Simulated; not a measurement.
Neutral lawrencium, 103 electrons, occupied as [Rn] 5f13 7s2 7p2 (not the ground configuration). Method: Dirac Kohn-Sham, PBEsol, spin-unpolarised, spherical densities, finite nucleus; open shells fill j = l - 1/2 first; Fermi nuclear charge, rms radius 5.95 fm (estimated from 0.836 A^(1/3) + 0.57 fm); computed with a radial shooting solver on a logarithmic mesh with Libxc functionals.

Normalised radial functions P(r) = r R(r) (large component), r in bohr:

```
   r/bohr * 6s1/2 (the largest magnitude, 1.1, reaches the edge; | marks zero)
0.0009489                             | *
 0.001558                             |  *
 0.002559                             |   *
 0.004202                             |   *
   0.0069                             |  *
  0.01133                             |*
  0.01861                          *  |
  0.03056                       *     |
  0.05018                            *|
   0.0824                             |       *
   0.1353                             *
   0.2222                  *          |
   0.3649                             |          *
   0.5992                             |  *
   0.9839  *                          |
    1.616             *               |
    2.653                           * |
    4.357                             *
    7.155                             *
    11.75                             *
```

6s1/2: eigenvalue -78.848 eV, 5 radial nodes at r = 0.0124, 0.0525, 0.136, 0.296, 0.626 bohr, <r> = 1.16 bohr, 90 % of the charge inside 1.65 bohr.

Cost: the calculation behind this needed 0.23 s on one thread (processor not recorded).
